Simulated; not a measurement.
Results of a calculation; reference values are marked as such.
Question: Valence configurations of Bh+ (all share [Rn]). Code: a radial shooting solver on a logarithmic mesh with Libxc functionals. Model: scalar-relativistic Kohn-Sham, PBE, spin-polarised, spherical densities, finite nucleus; open shells are filled with parallel spins first (spin-orbit coupling, left out, can overturn this in heavy ions); Fermi nuclear charge, rms radius 5.97 fm (estimated from 0.836 A^(1/3) + 0.57 fm). Order these by energy: 5f13 6d5 7s2; 5f14 6d4 7p2; 5f14 6d3.5 7s2 7p0.5; 5f13.5 6d5.5 7s1; 5f13.5 6d4.5 7s2; 5f14 6d5 7s1; 5f12 6d7 7s1; 5f14 6d4 7s2; 5f14 6d3 7s2 7p1; 5f12 6d8.

Answer: From the lowest, in eV above it: 5f14 6d5 7s1 0.000; 5f14 6d4 7s2 0.583; 5f14 6d3.5 7s2 7p0.5 4.000; 5f14 6d3 7s2 7p1 7.739; 5f14 6d4 7p2 15.351; 5f13.5 6d4.5 7s2 16.842; 5f13.5 6d5.5 7s1 17.393; 5f13 6d5 7s2 34.083; 5f12 6d7 7s1 75.674; 5f12 6d8 78.557. NIST lists [Rn] 5f14 6d4 7s2 as the ground configuration; this level of theory puts 5f14 6d5 7s1 lower, by 0.583 eV. The energies are those of spherical high-spin densities, not of single terms.

Time and hardware: 10 timed runs behind this needed 0.43 to 0.48 s of wall time each (median 0.46 s), on one thread (processor not recorded).
